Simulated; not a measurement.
Results of a calculation; reference values are marked as such.
All-electron atom: the bromine ion Br2+ in [Ar] 3d10 4s2 4p3.

Level of theory: scalar-relativistic Kohn-Sham, PBE, spin-unpolarised, spherical densities, finite nucleus; Fermi nuclear charge, rms radius 4.1629 fm (a radial shooting solver on a logarithmic mesh with Libxc functionals).

Energy parts (eV):
| part | energy |
|---|---|
| total | -70888.231 |
| kinetic | 72422.965 |
| electron-nucleus | -170159.179 |
| Hartree | 29334.529 |
| exchange-correlation | -2486.547 |

Orbitals (lengths in bohr, moments of r in powers of bohr; r(max) is where P^2 peaks; r(90%) holds 90 % of the orbital's charge):
1s: occ. 2; eigenvalue (eV) -13342.47; r(max) 0.02792; <1/r> 35.66; r(90%) 0.0764
2s: occ. 2; eigenvalue (eV) -1757.389; r(max) 0.1592; <1/r> 7.897; r(90%) 0.293
2p: occ. 6; eigenvalue (eV) -1552.906; r(max) 0.1274; <1/r> 7.729; r(90%) 0.270
3s: occ. 2; eigenvalue (eV) -262.1923; r(max) 0.4840; <1/r> 2.594; r(90%) 0.821
3p: occ. 6; eigenvalue (eV) -197.6062; r(max) 0.4811; <1/r> 2.441; r(90%) 0.861
3d: occ. 10; eigenvalue (eV) -90.7874; r(max) 0.4309; <1/r> 2.155; r(90%) 0.970
4s: occ. 2; eigenvalue (eV) -41.8381; r(max) 1.390; <1/r> 0.8345; r(90%) 2.34
4p: occ. 3; eigenvalue (eV) -28.2258; r(max) 1.582; <1/r> 0.7067; r(90%) 2.77
4d: occ. 0; eigenvalue (eV) -11.4958; r(max) 2.377; <1/r> 0.4394; r(90%) 4.50
5s: occ. 0; eigenvalue (eV) -12.0115; r(max) 3.626; <1/r> 0.3323; r(90%) 5.61

The highest occupied level is 4p at -28.226 eV. Summed over all electrons, <r^2> = 25.07 bohr^2, which gives a Langevin (diamagnetic) susceptibility term of -19.9 x 10^-6 cm^3/mol. For comparison, the ionisation energy in NIST's Atomic Spectra Database is 34.87 eV (measured). In exact Kohn-Sham theory the highest level is minus the ionisation energy, but local and semilocal functionals leave it too shallow, through self-interaction and a potential that decays too fast; potentials with the right tail come closer.

Beside tabulated values, note that spin-unpolarised runs miss the spin-polarisation part of the exchange energy of open shells.

The calculation behind this needed 0.09 s of wall time on one thread (processor not recorded).
